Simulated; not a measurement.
Reactions of H6O2Si2Sn, SMILES `[SiH3][O][Sn][O][SiH3]`.

Calculated with an electronic-structure code (gas phase, PBE0-D4/def2-TZVP geometries, no zero-point term in ΔE). CBS: MP2 limit from def2 TZ/QZ plus the TZ coupled-cluster correction, frozen cores. This one scheme is used for every species, atoms too. No spin–orbit coupling; open shells (•) take unrestricted orbitals. Spin–orbit coupling would lower the free atoms: a little for O, Si; strongly for Sn. def2 core potentials past Kr. For In, Se, Sn outer-core shells are correlated without core-valence functions, so the limit isn't a true one: a few kJ/mol of doubt a bond, and 10 to 20 or more in all where bonds break to atoms. Scalar relativity is left out up to krypton. One conformer a species, not always the lowest.

(1) Order these by ΔE at CCSD(T)/CBS, lowest first. (Best estimate.)
A. `[SiH3][O][Sn][O][SiH3]` + `C[O][SnH]([Cl])[S]C` → `C[S][Sn][O][SiH3]` + `C[O][SnH]([Cl])[O][SiH3]`
B. `[SiH3][O][Sn][O][SiH3]` + `NB[SeH]` → `NB[Se][SiH3]` + `[OH][Sn][O][SiH3]`
C. `[SiH3][O][Sn][O][SiH3]` + H₂ → SiH₄ + `[OH][Sn][O][SiH3]`
D. `[SiH3][O][Sn][O][SiH3]` → 6 H• + 2 O• + 2 Si• + Sn•
E. `[SiH3][O][Sn][O][SiH3]` + H₂O → `[OH][Sn][O][SiH3]` + silanol
F. `[SiH3][O][Sn][O][SiH3]` + `[F][In]([O][SiH3])[O][SiH3]` → `[F][Sn][O][SiH3]` + `[SiH3][O][In]([O][SiH3])[O][SiH3]`
G. `[SiH3][O][Sn][O][SiH3]` + `O[SiH](O)[SiH3]` → `O[SiH]([SiH3])O[SiH3]` + `[OH][Sn][O][SiH3]`
H. `[SiH3][O][Sn][O][SiH3]` + HCl → `[SiH3][O][Sn][Cl]` + silanol

Largest T1 diagnostic: 0.016, for `[OH][Sn][O][SiH3]`.

Answers

(1) H (-10.4 kcal/mol), F (-3.0 kcal/mol), G (+0.8 kcal/mol), A (+3.5 kcal/mol), E (+5.6 kcal/mol), B (+10.7 kcal/mol), C (+20.2 kcal/mol), D (+884.2 kcal/mol).

Wall times of runs on species here (2 to 16 atoms): PBE0-D4/def2-TZVP relaxation (18 runs), 0.15 s to 3 min each on 2 to 4 threads, plus one NVIDIA H100 GPU for 8 of the runs; PBE0-D4/def2-TZVP vibrational analysis (12 runs), 0.15 s to 3.5 min each on 2 to 4 threads, plus one NVIDIA H100 GPU for 4 of the runs. They ran on various AMD EPYC and Arm Neoverse processors (where recorded). Some hosts and some GPUs were shared, and the program was a development build.
